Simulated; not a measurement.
Species: Ac84+. Configuration: [He] 2s2 2p1. Calculated with a radial shooting solver on a logarithmic mesh with Libxc functionals: non-relativistic Kohn-Sham, LB94 model potential, spin-polarised, spherical densities, point nucleus; open shells are filled with parallel spins first (spin-orbit coupling, left out, can overturn this in heavy ions); relativity is left out, which matters for an element this heavy.

Unscreened Slater integrals over Kohn-Sham orbitals (cm^-1). They are taken over the spin-up orbitals.

integral        value
F0(2p,2p)     3458100
F2(2p,2p)     1669000
F0(2p,2s)     3097100
G1(2p,2s)     1694700
F0(2p,1s)     4635600
G1(2p,1s)      951510
F0(2s,2s)     2878500
F0(2s,1s)     4018600
G0(2s,1s)      413250
F0(1s,1s)  1.2148e+07

Derived for the open shells (J is the average intra-shell exchange parameter used in DFT+U). 2p: J = F2/5 = 333800 cm^-1.

Cost: the run behind this took 0.06 s of wall time on one thread (processor not recorded).
